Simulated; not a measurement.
Species: manganese atom, Mn, net charge 0, sextet state.

Parts of the frozen-core correlation energy in def2-SVP (unnamed code hartree). Frozen orbitals: 9; correlated occupied orbitals by spin: 6 and 1; virtual: 16 and 21.

| term | value |
|---|---|
| reference (HF) | -1149.69728 |
| MP2 opposite-spin | ? |
| MP2 same-spin | ? |
| CCSD correlation | -0.08694 |
| (T) | -0.00162 |
| CCSDT minus CCSD(T) | -0.00029 |
| CCSDT(Q) minus CCSD(T) | -0.00027 |
| T1 diagnostic | 0.018 |
| largest doubles amplitude | 0.131 |
| <S^2> of the reference | ? |

Task: Complete the blanks.

Result: 
- MP2 opposite-spin, value: -0.02341
- MP2 same-spin, value: -0.04806
- <S^2> of the reference, value: 8.772
